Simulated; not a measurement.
```yaml
crystal:
  periodic: [false, false, false]
  atoms:
    - {symbol: Ni, position_ang: [-0.082872, -0.082870, 0.000745]}
    - {symbol: C, position_ang: [1.755894, -0.016626, -0.028061]}
    - {symbol: N, position_ang: [2.917187, -0.067307, -0.047153]}
    - {symbol: C, position_ang: [-0.016676, 1.756079, 0.013875]}
    - {symbol: N, position_ang: [-0.067352, 2.917485, 0.023888]}
    - {symbol: C, position_ang: [-1.899584, 0.112091, 0.030598]}
    - {symbol: O, position_ang: [-3.010927, 0.292075, 0.049112]}
    - {symbol: C, position_ang: [0.112153, -1.899745, -0.015940]}
    - {symbol: O, position_ang: [0.292178, -3.011181, -0.027053]}
basis:
  gaussian: {orbitals: def2-TZVPP}
hamiltonian: {xc: {name: B3LYP5}}
output: {forces: true}
```

```sh
$ dft run in.yaml --threads 4 --pin off --events-out ev --progress --plain --max-ram 8704MiB
```

Output, abridged:

```
Functional definition: B3LYP5
1862 factors; their error is unknown
mean field evaluation 1: about -52249.9842 eV, gradient 8.0e1 eV
mean field evaluation 2: about -52146.5118 eV, gradient 2.0e2 eV
mean field evaluation 4: about -52259.2346 eV, gradient 4.7e1 eV
mean field evaluation 8: about -52262.0415 eV, gradient 6.9e-1 eV
mean field evaluation 16: about -52262.1455 eV, gradient 3.7e-3 eV
mean field -52262.14545427 eV, -1920.5984208899 hartree, gradient 6.1e-5 eV, S^2 0.000000; 0 other end points of the search recorded, 0 dependent functions left out
reference -52262.14572241 eV, -1920.5984307439 hartree; 41, 41 occupied and 271, 271 virtual orbitals, 1862 factors
Total energy: -52262.14572241 eV, -1920.5984307439 hartree
Atom 0 at    -0.082872    -0.082870     0.000745 Å, force     0.080405     0.080388    -0.000719 eV/Å
Atom 1 at     1.755894    -0.016626    -0.028061 Å, force     1.111814    -0.070123    -0.018319 eV/Å
Atom 2 at     2.917187    -0.067307    -0.047153 Å, force    -0.756455     0.034148     0.012552 eV/Å
Atom 3 at    -0.016676     1.756079     0.013875 Å, force    -0.070126     1.111774     0.009969 eV/Å
Atom 4 at    -0.067352     2.917485     0.023888 Å, force     0.034117    -0.756431    -0.006720 eV/Å
Atom 5 at    -1.899584     0.112091     0.030598 Å, force    -0.695118     0.020726     0.011004 eV/Å
Atom 6 at    -3.010927     0.292075     0.049112 Å, force     0.317853    -0.043191    -0.005115 eV/Å
Atom 7 at     0.112153    -1.899745    -0.015940 Å, force     0.020737    -0.695283    -0.005741 eV/Å
Atom 8 at     0.292178    -3.011181    -0.027053 Å, force    -0.043226     0.317993     0.003089 eV/Å
Dipole moment:    -1.179679    -1.179826     0.009676 e Å
```

Run time 17 s (4 threads of Arm Neoverse N1 on a shared host), peak host memory 1.3 GiB.
